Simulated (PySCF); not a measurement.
A run with a changed setting

The sound run of [Gd(CN)2]+ (singlet in the valence; each metal's 4f electrons, 7 of them, lie in its core potential, out of spins and levels) uses PySCF 2.14.0, RKS BP86, Gd lcecp-1-SVP with ECP53, C def2-SVP, N def2-SVP; non-relativistic Hamiltonian with scalar-relativistic core potentials where named; density fitting; no spin-orbit coupling, grid (50, 194), threshold 1e-8 and 55 cycles at the relaxed geometry. This run, with dm0 from free metal ions and neutral atoms, differs:

```python
mol = gto.M(atom='''
Gd    -1.26018    -0.07133    -0.00000
C      0.08549     0.00484     1.83196
N      0.74311     0.04206     2.81618
C      0.08549     0.00484    -1.83196
N      0.74311     0.04206    -2.81618''',
    basis={'Gd': 'lcecp-1-SVP', 'C': 'def2-SVP', 'N': 'def2-SVP'},
    ecp={'Gd': 'lcecp-1-SVP'},
    charge=-2, spin=0)
mf = dft.RKS(mol, xc='B88,P86')
mf.grids.atom_grid = (50, 194)  # f atoms: unpruned, at least (60, 302)
mf = mf.density_fit()  # fitting sets: Gd AutoAux, C def2-universal-JKFIT, N def2-universal-JKFIT
mf.conv_tol = 1e-08; mf.max_cycle = 93
mf.kernel(dm0)
```

Q: What was changed, and how did it end?

A: The charge was changed. The program refused it. The cycle limit differs too. These settings are unsound on purpose: the numbers aren't the compound's.
```
RuntimeError: Electron number 39 and spin 0 are not consistent
Note mol.spin = 2S = Nalpha - Nbeta, not 2S+1
```

Run from Python with OMP_NUM_THREADS=2; the lines above give its settings.

An lcecp potential fixes the number of 4f electrons, so in runs with it no electron can move into or out of that shell.

One of the runs behind this, made with PySCF (5 atoms in its input), took 2.9 min on 2 threads of Intel Xeon Platinum 8259CL (Skylake/Cascade Lake). The host was shared with other jobs, which can slow a run.
